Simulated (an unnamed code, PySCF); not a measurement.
B3LYP/LANL2DZ with its ECPs against CCSD(T) for [Au(CO)]+. Each level is taken at its own relaxed geometries (PySCF for B3LYP/LANL2DZ with its ECPs; the unnamed code for the rest; where no basis is named, def2-TZVP with def2 ECPs; correlated levels with the program's default frozen cores; DFT functionals carry a dispersion term only where D3 is named; B3LYP without a tag has the VWN-RPA local term).

The structure compared is the lowest at CCSD(T) among those that both levels reach and that pass the checks made (modes over 15 cm⁻¹, clear bonding, no singlet with degenerate open orbitals and, where defined, T1 under 0.022 for singlets or 0.03 for open shells and <S²> within 0.1 of the pure value). Its geometry at CCSD(T):

```xyz
3

Au    -1.0815    -0.8833    -0.9013
O      0.9064     0.7401     0.7553
C      0.1751     0.1434     0.1460
```
Charge +1, spin multiplicity 1.

| quantity | B3LYP/LANL2DZ with its ECPs | r2SCANh | CAM-B3LYP | CCSD(T) |
|---|---|---|---|---|
| mean C–Au bond of the singlet (Å) | ? | 1.902 | 1.962 | 1.931 |
| mean O–C bond of the singlet (Å) | ? | 1.115 | 1.110 | 1.123 |
| highest mode of the singlet (cm⁻¹) | ? | 2317 | 2360 | 2257 |
| harmonic zero-point energy of the singlet (kcal/mol) | ? | 4.87 | 4.80 | 4.69 |

Question: Estimate the withheld B3LYP/LANL2DZ with its ECPs values from the levels shown.

Answer: 
- mean C–Au bond of the singlet (Å), B3LYP/LANL2DZ with its ECPs: 1.946
- mean O–C bond of the singlet (Å), B3LYP/LANL2DZ with its ECPs: 1.150
- highest mode of the singlet (cm⁻¹), B3LYP/LANL2DZ with its ECPs: 2170
- harmonic zero-point energy of the singlet (kcal/mol), B3LYP/LANL2DZ with its ECPs: 4.57

B3LYP/LANL2DZ with its ECPs − CCSD(T): mean C–Au bond of the singlet (Å) +0.015; mean O–C bond of the singlet (Å) +0.027; highest mode of the singlet (cm⁻¹) -88; harmonic zero-point energy of the singlet (kcal/mol) -0.12.

Singlets are restricted at B3LYP/LANL2DZ with its ECPs, CCSD(T). Singlets are unrestricted at r2SCANh, CAM-B3LYP. CCSD(T) started from a stationary point reached with r2SCANh/def2-TZVP with def2 ECPs. Only some starts were tried; other isomers or loose complexes may lie lower. Multiplicity 3 is left out (unconverged or unlike at the two levels, or too high above the lowest end found). Modes are matched by rank, not by symmetry. 

CCSD(T) is a level with limits of its own, so these are differences from it and not errors. Differences are taken before rounding.
Like structures have the same bonds, angles within 12° and torsions within 30°; open shells and d-metal species must also agree within 0.045 Å and 12 % in the top mode, and such a diatomic may not be both longer by over 0.015 Å and stiffer by over 3 % at one level, to screen out the grossest mismatches of electronic state.
Spin–orbit coupling is left out, which matters for heavy atoms.
CCSD(T): Frozen orbitals beyond the core potentials: 2.
Bonds are judged by distance (1.2 times the sum of covalent radii, 1.32 for bridging hydrogen, 1.5 where pieces are held stiffly; atoms across a flat four-ring of two O, N, S or halogen bridges, and doubly bridged s-block atoms, are not joined).
